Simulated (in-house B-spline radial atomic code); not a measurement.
# Neutral plutonium: [Rn] 5f6 7s2

All numbers are computed (Dirac-Kohn-Sham B97-1, spherical fractional occupations; Fermi nucleus of rms radius 5.8948 fm) with a B-spline radial code for spherical atoms, not measured.

Effective charges: Z_r = [3n² - l(l+1)]/(2<r>) from the radius, Z_e = n√(-2ε) from the energy, and Slater's rules. Values are occupation-weighted means over j. An effective charge above Z reflects the relativistic contraction of the inner shells.

```csv
shell,electrons,ε (eV),<r> (bohr),Z_r,Z_e,Slater
1s,2,-122030,0.01323,113.38,94.71,93.70
2s,2,-23021,0.0547,109.69,82.27,89.85
2p,6,-19390,0.05114,97.76,75.50,89.85
3s,2,-5869.5,0.1425,94.73,62.31,82.75
3p,6,-4845.5,0.1462,85.48,56.61,82.75
3d,10,-3816.6,0.1347,77.96,50.25,72.85
4s,2,-1522.7,0.3092,77.63,42.32,66.25
4p,6,-1181.9,0.3315,69.38,37.28,66.25
4d,10,-800.01,0.3462,60.66,30.67,54.85
4f,14,-423.39,0.3408,52.82,22.31,43.45
5s,2,-343.63,0.6409,58.51,25.13,36.35
5p,6,-234.84,0.7174,50.88,20.77,36.35
5d,10,-109.75,0.8452,40.82,14.20,22.85
6s,2,-51.61,1.422,37.98,11.69,11.15
6p,6,-25.09,1.762,30.07,8.15,11.15
7s,2,-4.2682,4.158,17.68,3.92,2.85
5f,6,-1.6211,1.469,21.45,1.73,14.25
```

The least bound orbital is 5f7/2 at -1.191 eV, while the most diffuse is 7s1/2 (<r> = 4.158 bohr against 1.504 bohr): energy order and size order differ.

Spin-orbit splittings of the orbital energies (j = l + 1/2 above j = l - 1/2 when positive): 2p 4261 eV, 3p 989.2 eV, 3d 198.1 eV, 4p 261.6 eV, 4d 47.87 eV, 4f 12.68 eV, 5p 63.62 eV, 5d 9.533 eV, 6p 10.24 eV, 5f 1.003 eV.

For the 1s electron the small component carries 13.4 % of the norm, the zero-frequency Breit interaction raises the level by 551.2 eV, self-energy by 382.6 eV, and vacuum polarisation lowers it by 98.41 eV.

The density falls to 0.001 bohr⁻³ at 5.264 bohr; Σ<r²> = 99.357 bohr² gives, by the non-relativistic formula and without the paramagnetism of open shells, a Langevin diamagnetic susceptibility of -78.69×10⁻⁶ cm³/mol.

Caution: exact exchange at fractional occupations of open shells leaves self-interaction of up to several eV.

The run behind this took 3.7 s of wall time on one thread (processor not recorded).
